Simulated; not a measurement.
Calibrating PBE0-D4/def2-TZVPP on molecular compounds of Zr

The vertical ionisation energy (cation less neutral) in eV of 8 molecular compounds of Zr: x at PBE0-D4/def2-TZVPP, y at CCSD(T)/def2-TZVPP. Shapes, held fixed at every level: PBE0-D4/def2-TZVP. Flexible molecules stand in one conformer, not always the lowest. Programs: an electronic-structure code.

| molecule | x (eV) | y (eV) |
| --- | --- | --- |
| C2H11FN2OSiZr (SMILES C[N](C)[Zr]([NH2])([F])[O][SiH3]) | 8.17 | 8.34 |
| Zr(SeH)4 | 8.98 | 9.28 |
| Zr(SeH)3F | 9.04 | ? |
| C2H7ClFNSZr (SMILES C[N](C)[Zr]([F])([SH])[Cl]) | 9.04 | 9.25 |
| C8H4Zr (SMILES C#[C][Zr]([C]#C)([C]#C)[C]#C) | 9.68 | 10.46 |
| CH3ClF2SZr (SMILES C[S][Zr]([F])([F])[Cl]) | 9.72 | 9.76 |
| C2H6Cl2OZr (SMILES C[O][Zr]([CH3])([Cl])[Cl]) | 9.88 | 9.93 |
| CH3BrF2OZr (SMILES C[O][Zr]([F])([F])[Br]) | 10.65 | 10.90 |

Q: Fit y = c + s·x to the known rows and predict y for Zr(SeH)3F.

A: 
1. Means of the 7 rows: x = 9.4457, y = 9.703.
2. Σ(Δx)² = 3.778, Σ(Δx·Δy) = 3.8527, so the slope is 3.8527/3.778 = 1.0198.
3. Intercept: 9.703 − (1.0198) × 9.4457 = 0.070. The largest residual of the fit is 0.52.
4. Zr(SeH)3F: 0.070 + 1.0198 × 9.04 = 9.29 eV.

CCSD(T)/def2-TZVPP gives 9.33 eV, so the prediction is off by -0.04 eV, within the largest residual. Uncorrected, PBE0-D4/def2-TZVPP misses Zr(SeH)3F by -0.29 eV, and the other rows by 0.26 on average. The line removes about 85 % of this miss, partly by chance. Left out in turn, the other rows are missed by 0.21 eV on average, hardly better than no correction. Cations run unrestricted. For atoms past krypton def2 sets carry core potentials with scalar relativity. Relativity is left out for Br, Se. Outer-core shells of Br, Se, Zr are correlated, in sets that cover them unevenly.

Wall-clock times with 8 to 19 atoms in the input: PBE0-D4/def2-TZVPP single point (8 runs), 2 to 10 s each on 2 to 4 threads, plus one NVIDIA H100 GPU for 6 of the runs; CCSD(T)/def2-TZVPP single point (8 runs), 6 to 36 s each on one NVIDIA H100 GPU, with 2 to 4 threads. They ran on 2 to 4 threads of AMD EPYC 7R13 (where recorded), plus one NVIDIA H100 GPU for 14 of the runs. Each time covers all that its run computed. Some hosts and some GPUs were shared, so the times are rough. The program was a development build.
